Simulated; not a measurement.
Reactions of CH$_{9}$BOSi$_{2}$ (`C[SiH]([SiH3])BO`).

Gas-phase electronic energies from the program, PBE0-D4/def2-TZVP geometries. CBS: MP2 limit from def2 TZ/QZ plus the TZ coupled-cluster correction, frozen cores. This one scheme is used for every species. DFT in def2-TZVPP. def2 core potentials past Kr. For As, I outer-core shells are correlated without core-valence functions, which leaves a few kJ/mol of doubt a bond. Scalar relativity is left out up to krypton. Each species was taken in one conformer, which may not be the lowest.

```tsv
reaction	CCSD(T)/CBS(def2) (eV)
`C[SiH]([SiH3])BO` + H–F → `C[SiH](F)[SiH3]` + `BO`	-1.52
`C[SiH]([SiH3])BO` + H₂ → `C[SiH2]BO` + SiH₄	-0.14
`C[SiH]([SiH3])BO` + HI → `C[SiH]([SiH3])I` + `BO`	-1.23
`C[SiH]([SiH3])BO` + `BS` → `BS[SiH3]` + `C[SiH2]BO`	?
`C[SiH]([SiH3])BO` + CH₃OH → `CO[SiH](C)[SiH3]` + `BO`	-1.12
`C[SiH]([SiH3])BO` → `CB[SiH](O)[SiH3]`	0.57
`C[SiH]([SiH3])BO` + `OC(F)[SiH3]` → `OBC(F)[SiH3]` + `C[SiH](O)[SiH3]`	-1.77
`C[SiH]([SiH3])BO` + `CO[SiH](O)F` → `CO[SiH](C)[SiH3]` + `OB[SiH](O)F`	0.47
`C[SiH]([SiH3])BO` + arsine → `C[SiH]([SiH3])[AsH2]` + `BO`	?
`C[SiH]([SiH3])BO` → `B[SiH2]OC[SiH3]`	?
```

Question: Fill in the missing values. (Estimate.)

Answer: Computed: `C[SiH]([SiH3])BO` + `BS` → `BS[SiH3]` + `C[SiH2]BO`: -0.44 eV; `C[SiH]([SiH3])BO` + arsine → `C[SiH]([SiH3])[AsH2]` + `BO`: -0.60 eV; `C[SiH]([SiH3])BO` → `B[SiH2]OC[SiH3]`: +1.85 eV.

Largest T1 diagnostic: 0.015, for `BS`.

Wall times of runs on species here (2 to 15 atoms): PBE0-D4/def2-TZVPP single point (22 runs), 0.05 to 6.5 s each on 2 to 4 threads, plus one NVIDIA H100 GPU for one of the runs; CCSD(T)/def2-TZVPP single point (22 runs), 0.1 s to 14 min each on 2 to 4 threads, plus one NVIDIA H100 GPU for one of the runs. They ran on various AMD EPYC, Arm Neoverse and Intel Xeon processors (where recorded). Some hosts and some GPUs were shared with other jobs. The program was a development build.
